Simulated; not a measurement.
Results of a calculation; reference values are marked as such.
Species: I5+. Configuration: [Kr] 4d8 5s2 5d2 (not the ground configuration). Level of theory: scalar-relativistic Kohn-Sham, PBEsol, spin-polarised, spherical densities, point nucleus; open shells are filled with parallel spins first (spin-orbit coupling, left out, can overturn this in heavy ions) (a radial shooting solver on a logarithmic mesh with Libxc functionals).

Local quantities along the radius. ELF = 1/(1 + alpha^2) is the electron localisation function; alpha = (tau - tau_W)/tau_unif compares the Pauli kinetic energy density with that of the uniform gas (summed over spins); 4 pi r^2 rho is in e/bohr; -r V(r) is the screened charge that the Kohn-Sham potential of spin up presents (atomic units). tau is taken from the large components.

r (bohr)    ELF    alpha  4 pi r^2 rho  -r V(r)
0.001095  0.999  0.02339         2.285    52.73
0.001448  0.999  0.02363         3.688    52.63
0.001932  0.999  0.02455         5.958    52.50
0.002556  0.999  0.02634         9.342    52.33
0.003382  0.999  0.02939         14.34    52.10
0.004511  0.999  0.03462         21.63    51.79
0.005968  0.998  0.04316         31.06    51.39
0.00796   0.997  0.05865         42.79    50.86
0.01053   0.992  0.08711         54.74    50.19
0.01405   0.979   0.1480         64.72    49.31
0.01859   0.926   0.2833         68.88    48.22
0.02459   0.736   0.5992         66.29    46.88
0.0328    0.414    1.191         60.79    45.17
0.0434    0.325    1.440         61.75    43.16
0.05788   0.532   0.9388         74.48    40.73
0.07659   0.736   0.5988         87.89    37.97
0.1021    0.691   0.6684         83.93    34.71
0.1352    0.390    1.250         67.13    31.18
0.1788    0.383    1.270         64.80    27.45
0.2385    0.702   0.6517         74.61    23.54
0.3156    0.733   0.6030         60.14    19.85
0.4209    0.282    1.597         30.64    16.33
0.5569    0.358    1.340         24.60    13.37
0.7428    0.760   0.5624         26.32    10.72
0.9828    0.619   0.7852         16.08    8.690
1.3       0.241    1.776         6.568    7.288
1.734     0.256    1.707         3.295    6.514
2.295     0.316    1.471         1.822    6.122
3.061     0.138    2.499        0.5873    5.688
4.05      0.018    7.351       0.08544    5.449
5.401     0.000    49.67      0.003573    5.248

On this mesh the ELF has minima near r = 0.043, 0.16, 0.48, 1.5 bohr, which separate the shells, and maxima near 0.088 (0.75), 0.28 (0.76), 0.74 (0.76), 2.0 (0.33).

Self-consistent cycle (total energy in hartree, residual of the potential): 1: -7089.952962, 1e+01; 2: -7098.785179, 8e+00; 3: -7102.239859, 4e-01; 4: -7102.246259, 3e-01; 5: -7102.251398, 4e-02; 6: -7102.251950, 6e-03; 7: -7102.251986, 2e-04; 8: -7102.251988, 3e-05; 9: -7102.251987, 8e-06; 10: -7102.251987, 4e-06; 11: -7102.251987, 1e-06; 12: -7102.251987, 3e-08; 13: -7102.251987, 4e-09.

Timing: the calculation behind this took 0.23 s on one thread (processor not recorded).
